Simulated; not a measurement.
C8H18AlN⁺, that is Al(CNMe)Et3 with one electron fewer. Total charge 1; doublet. Geometry PBE0-D4/def2-SVP, that of the neutral singlet; atoms count from 1.

Cartesian coordinates in Å:
```
Al 0.8057 0.2411 0.2190
C -1.1702 -0.3494 -0.3144
N -2.2466 -0.6717 -0.6082
C -3.5504 -1.0627 -0.9649
H -4.2813 -0.5202 -0.3488
H -3.6704 -2.1431 -0.8025
H -3.7287 -0.8335 -2.0249
C 1.8235 -1.3022 -0.5306
C 1.6915 -1.5233 -2.0369
H 1.5486 -2.2252 0.0138
H 2.8886 -1.1370 -0.2751
H 2.2988 -2.3673 -2.4103
H 0.6477 -1.7342 -2.3322
H 2.0000 -0.6319 -2.6088
C 0.6034 0.3286 2.2016
C 0.2054 -0.9751 2.8923
H -0.1115 1.1308 2.4645
H 1.5730 0.6784 2.6069
H 0.1381 -0.8853 3.9913
H -0.7789 -1.3400 2.5473
H 0.9253 -1.7841 2.6828
C 0.9107 1.9717 -0.7681
C -0.1133 3.0327 -0.3681
H 0.8536 1.7806 -1.8561
H 1.9325 2.3687 -0.6101
H 0.0044 3.9838 -0.9177
H -1.1494 2.6936 -0.5478
H -0.0502 3.2762 0.7059
```

(1) Estimate the Mulliken populations from the PBE0/def2-TZVP orbitals of the program.

(2) Where does the spin sit?

(3) And the Mayer bond orders between heavy atoms (over 0.3)?

## Answers

(1) 
```csv
atom,charge (e),spin (α − β)
Al1,0.44,0.13
C2,-0.17,-0.01
N3,0.18,0.01
C4,-0.27,0.00
H5,0.20,0.00
H6,0.20,0.00
H7,0.20,0.00
C8,-0.34,0.15
C9,-0.39,0.00
H10,0.16,0.02
H11,0.16,0.00
H12,0.17,0.01
H13,0.12,0.00
H14,0.14,0.00
C15,-0.34,0.14
C16,-0.39,0.01
H17,0.15,0.00
H18,0.16,0.00
H19,0.18,0.03
H20,0.12,0.00
H21,0.15,0.00
C22,-0.27,0.42
C23,-0.40,0.01
H24,0.18,0.01
H25,0.18,0.00
H26,0.20,0.05
H27,0.14,0.01
H28,0.17,0.01
```
Mulliken values depend strongly on the basis.

(2) Summed by element: Al 0.13, C 0.72, N 0.01, H 0.15, of 1 unpaired in all. Largest on single atoms: C22 0.42, C8 0.15, C15 0.14.

(3) Al1–C2 0.51 (2.13 Å); Al1–C8 0.91 (1.99 Å); Al1–C15 0.91 (1.99 Å); Al1–C22 0.73 (2.00 Å); C2–N3 2.54 (1.16 Å); N3–C4 0.90 (1.41 Å); C8–C9 1.01 (1.53 Å); C15–C16 1.00 (1.53 Å); C22–C23 1.05 (1.53 Å).
